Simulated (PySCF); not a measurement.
A mixed set of molecules. Theory: TDDFT CAM-B3LYP/def2-SVPD, vertical, gas phase, core orbitals frozen in the response (PySCF). Geometries: PBE0-D3(BJ)/def2-SVP; one conformer of each isolated species. Triplets are in the Tamm–Dancoff approximation. Relativistic effects are left out although some hold elements past zinc.

**Question.** Rank by computed lowest singlet excitation energy, lowest first.
A. `[H]B([H])N=C=O` (CH2BNO)
B. `COC1=CON=C1F` (C4H4FNO2)
C. `N#[C][Cu]<-[S]1CCCC1` (C5H8CuNS)
D. `FC(F)[SiH2]N1CCCC1` (C5H11F2NSi)
E. `C[C@H]1C[CH2][GaH][CH2]1` (C5H11Ga)
F. `O=C[SiH2][SiH3]` (CH6OSi2)
G. `[F][K]` (KF)
H. `FP` (FH2P)

**Answer.** F (3.27 eV), E (4.42 eV), A (4.58 eV), G (4.95 eV), C (5.27 eV), H (5.57 eV), D (5.77 eV), B (6.11 eV).

```json
{"SMILES": "O=C[SiH2][SiH3]", "S1 (eV)": "3.27", "LUMO (eV)": "-0.48", "T1 (eV)": "2.61", "first f ≥ 0.01 (nm)": "202", "α (au)": "74.9", "gap (eV)": "8.08", "S1 mainly": "H→L (95%)"}
{"SMILES": "C[C@H]1C[CH2][GaH][CH2]1", "S1 (eV)": "4.42", "LUMO (eV)": "-0.18", "T1 (eV)": "4.12", "first f ≥ 0.01 (nm)": "195", "α (au)": "85.8", "gap (eV)": "7.98", "S1 mainly": "H→L (98%)"}
{"SMILES": "[H]B([H])N=C=O", "S1 (eV)": "4.58", "LUMO (eV)": "-0.93", "T1 (eV)": "4.28", "first f ≥ 0.01 (nm)": "182", "α (au)": "38.2", "gap (eV)": "8.81", "S1 mainly": "H→L (98%)"}
{"SMILES": "[F][K]", "S1 (eV)": "4.95", "LUMO (eV)": "-0.72", "T1 (eV)": "4.86", "first f ≥ 0.01 (nm)": "250", "α (au)": "15.7", "gap (eV)": "7.38", "S1 mainly": "H→L (88%)"}
{"SMILES": "N#[C][Cu]<-[S]1CCCC1", "S1 (eV)": "5.27", "LUMO (eV)": "-0.12", "T1 (eV)": "4.87", "first f ≥ 0.01 (nm)": "235", "α (au)": "99.2", "gap (eV)": "8.67", "S1 mainly": "H→L (81%)"}
{"SMILES": "FP", "S1 (eV)": "5.57", "LUMO (eV)": "0.29", "T1 (eV)": "4.40", "first f ≥ 0.01 (nm)": "223", "α (au)": "28.1", "gap (eV)": "9.59", "S1 mainly": "H→L (98%)"}
{"SMILES": "FC(F)[SiH2]N1CCCC1", "S1 (eV)": "5.77", "LUMO (eV)": "1.09", "T1 (eV)": "5.60", "first f ≥ 0.01 (nm)": "198", "α (au)": "92.5", "gap (eV)": "8.87", "S1 mainly": "H→L (82%)"}
{"SMILES": "COc1conc1F", "S1 (eV)": "6.11", "LUMO (eV)": "0.49", "T1 (eV)": "–", "first f ≥ 0.01 (nm)": "203", "α (au)": "59.5", "gap (eV)": "9.17", "S1 mainly": "H→L (95%)"}
```

H and L stand for HOMO and LUMO; a dash means that no computed state gives the value.

Time and hardware: 8 timed runs behind this (TDDFT CAM-B3LYP/def2-SVPD; inputs of 2 to 20 atoms) needed 2.6 s to 8.8 min of wall time each (median 41 s), on one thread of various Arm Neoverse processors (where recorded). Some hosts were shared, so the times are rough.
